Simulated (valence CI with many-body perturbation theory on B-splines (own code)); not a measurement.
Lv CII: calculated level list

Calculated by relativistic CI+MBPT: five valence electrons over a frozen Dirac-Fock core [Ne], radial functions for each j: 9 s, 9 p, 8 d, 6 f, 3 g, 1 h, with the one-electron correlation potential Σ1, the two-electron term Σ2, the three-electron term Σ3, Breit, model QED; selected CI, second order for the rest, scaled by the run's own slope (own B-spline code, finite nucleus).

No measured spectrum was set against this ion. As an estimate, large intervals hold to a few tenths of a per cent, small ones and those within an open d or f shell to about a per cent. Among the levels kept, up to 1600 cm⁻¹ of a level comes from second order outside the variational space, and about a tenth of that is noise between levels of different J, which matters for small intervals. The start configuration was taken from a lighter ion of the sequence.

Levels 1 to 37 of 37, with energies above the lowest level, (3s^2 3p1/2^2 3p3/2) J=3/2. "Leading %" is the weight of the configuration and term that name the level; weights of strongly mixed levels are sums over their largest components and can fall short. In the jj column 3d3/2^4 stands for four electrons in 3d with j = 3/2. Lifetimes count E1, E2, E3, M1 and M2 decay at the calculated energies, and are blank where another channel may lead or the interval is too uncertain; long ones can be off by a factor of two.

```tsv
No.	Configuration	Term	J	E (eV)	Leading %	Leading jj	Lifetime
1	3s²3p³	²P°	3/2	0.0	50	3s^2 3p1/2^2 3p3/2 (100 %)	
2	3s²3p²3d	²D	3/2	415.3	44	3s^2 3p1/2^2 3d3/2 (100 %)	27.7 ps
3	3s²3p²3d	²D	5/2	1077.9	37	3s^2 3p1/2^2 3d5/2 (100 %)	233 fs
4	3s²3p³	⁴S°	3/2	3643.6	55	3s^2 3p1/2 3p3/2^2 (100 %)	2.62 ps
5	3s²3p³	²D°	5/2	3659.5	100	3s^2 3p1/2 3p3/2^2 (100 %)	3.77 ps
6	3s²3p³	²P°	1/2	3689.3	100	3s^2 3p1/2 3p3/2^2 (100 %)	3.92 ps
7	3s3p⁴	⁴P	5/2	3986.2	64	3s 3p1/2^2 3p3/2^2 (94 %)	31.4 fs
8	3s3p⁴	²P	3/2	4028.1	29	3s 3p1/2^2 3p3/2^2 (53 %)	18.7 fs
9	3s3p⁴	²S	1/2	4039.6	50	3s 3p1/2^2 3p3/2^2 (75 %)	19.4 fs
10	3s²3p²3d	⁴F	5/2	4046.7	46	3s^2 3p1/2 3p3/2 3d3/2 (98 %)	3.79 ps
11	3s²3p²3d	⁴D	1/2	4056.7	72	3s^2 3p1/2 3p3/2 3d3/2 (93 %)	729 fs
12	3s²3p²3d	⁴F	3/2	4057.3	26	3s^2 3p1/2 3p3/2 3d3/2 (84 %)	32.7 fs
13	3s²3p²3d	²G	7/2	4065.0	59	3s^2 3p1/2 3p3/2 3d3/2 (100 %)	18.9 ps
14	3s²3p²3d	²D	5/2	4130.8	38	3s^2 3p1/2 3p3/2 3d3/2 (96 %)	3.43 fs
15	3s²3p²3d	²P	1/2	4156.4	33	3s^2 3p1/2 3p3/2 3d3/2 (82 %)	2.36 fs
16	3s²3p²3d	²D	3/2	4162.6	25	3s^2 3p1/2 3p3/2 3d3/2 (69 %)	1.58 fs
17	3s3p³3d	⁴D°	5/2	4394.0	28	3s 3p1/2^2 3p3/2 3d3/2 (98 %)	975 fs
18	3s3p³3d	⁴D°	3/2	4396.5	30	3s 3p1/2^2 3p3/2 3d3/2 (98 %)	143 fs
19	3s3p³3d	⁴P°	1/2	4403.0	47	3s 3p1/2^2 3p3/2 3d3/2 (99 %)	894 fs
20	3s3p³3d	²F°	7/2	4414.0	29	3s 3p1/2^2 3p3/2 3d3/2 (99 %)	1.96 ps
21	3s3p³3d	²D°	3/2	4442.2	21	3s 3p1/2^2 3p3/2 3d3/2 (83 %)	20.7 fs
22	3s²3p3d²	⁴G°	5/2	4448.6	24	3s 3p1/2^2 3p3/2 3d3/2 (52 %)	20.2 fs
23	3s3p³3d	⁴D°	1/2	4465.2	37	3s 3p1/2^2 3p3/2 3d3/2 (83 %)	9.28 fs
24	3s²3p3d²	⁴G°	5/2	4496.6	25	3s^2 3p1/2 3d3/2^2 (51 %)	3.32 fs
25	3s²3p3d²	²P°	1/2	4575.7	42	3s^2 3p1/2 3d3/2^2 (83 %)	2.53 fs
26	3s²3p3d²	²D°	3/2	4589.1	35	3s^2 3p1/2 3d3/2^2 (81 %)	1.58 fs
27	3s²3p²3d	⁴D	7/2	4687.0	49	3s^2 3p1/2 3p3/2 3d5/2 (100 %)	4.40 ps
28	3s²3p²3d	²G	9/2	4705.5	66	3s^2 3p1/2 3p3/2 3d5/2 (100 %)	24.3 ps
29	3s²3p²3d	²P	3/2	4711.9	49	3s^2 3p1/2 3p3/2 3d5/2 (100 %)	284 fs
30	3s²3p²3d	²F	5/2	4718.1	41	3s^2 3p1/2 3p3/2 3d5/2 (100 %)	317 fs
31	3s²3p²3d	⁴P	5/2	4742.3	43	3s^2 3p1/2 3p3/2 3d5/2 (99 %)	123 fs
32	3s²3p²3d	²F	7/2	4750.5	70	3s^2 3p1/2 3p3/2 3d5/2 (100 %)	139 fs
33	3s²3p²3d	²D	3/2	4767.8	59	3s^2 3p1/2 3p3/2 3d5/2 (100 %)	196 fs
34	3s²3p²3d	²P	1/2	4770.4	54	3s^2 3p1/2 3p3/2 3d5/2 (99 %)	166 fs
35	3s3p²3d²	⁴F	3/2	4820.8	44	3s 3p1/2^2 3d3/2^2 (100 %)	4.11 ps
36	3s3p²3d²	⁴F	5/2	4840.1	21	3s 3p1/2^2 3d3/2^2 (100 %)	1.61 ps
37	3s3p²3d²	⁴P	1/2	4881.0	41	3s 3p1/2^2 3d3/2^2 (100 %)	2.82 ps
```

The ionisation energy to 3s²3p² ³P0 of the next ion comes out as 17486 eV. All 37 levels together are meant to be complete up to 4932.0 eV.

Time and hardware: a run of the calculation behind this took 58 s of wall time on one thread of Arm Neoverse N1. The host was shared with other jobs, which can slow a run.
